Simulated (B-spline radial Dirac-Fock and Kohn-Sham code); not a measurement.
**Pu⁴⁵⁺: scattering cross sections and density moments**

System: the Pu⁴⁵⁺ ion, 1s2 2s2 2p6 3s2 3p6 3d10 4s2 4p6 4d10 4f3.

The computed values come from a radial finite-basis atomic code: configuration-average Dirac-Fock orbitals.

```
Sum of ⟨r⟩                          : 9.407 bohr
Sum of ⟨r²⟩                         : 2.707 bohr²
Sum of ⟨1/r⟩                        : 744.55 per bohr
Langevin diamagnetic susceptibility : -2.14 × 10⁻⁶ cm³/mol
Lamb shielding (α²/3)Σ⟨1/r⟩         : 13220 ppm
```

Coherent scattering is the Thomson cross section weighted by f₀², without anomalous dispersion; incoherent scattering is Klein-Nishina weighted by S. The Lamb formula is the non-relativistic shielding expression. Electron correlation is left out. A dash stands where the photon energy is too low for the approximation behind that column; near and below the binding energies the other columns are rough too.

```csv
hν (keV),coherent (b),incoherent (b),incoherent per electron (b)
2,1580,–,–
5,1497,–,–
8.0478,1360,–,–
10,1257,–,–
17.4793,870.9,5.766,0.118
100,89.25,17.14,0.350
200,27.64,16.97,0.346
500,5.260,13.42,0.274
```

Incoherent scattering overtakes coherent scattering between 200 and 500 keV.
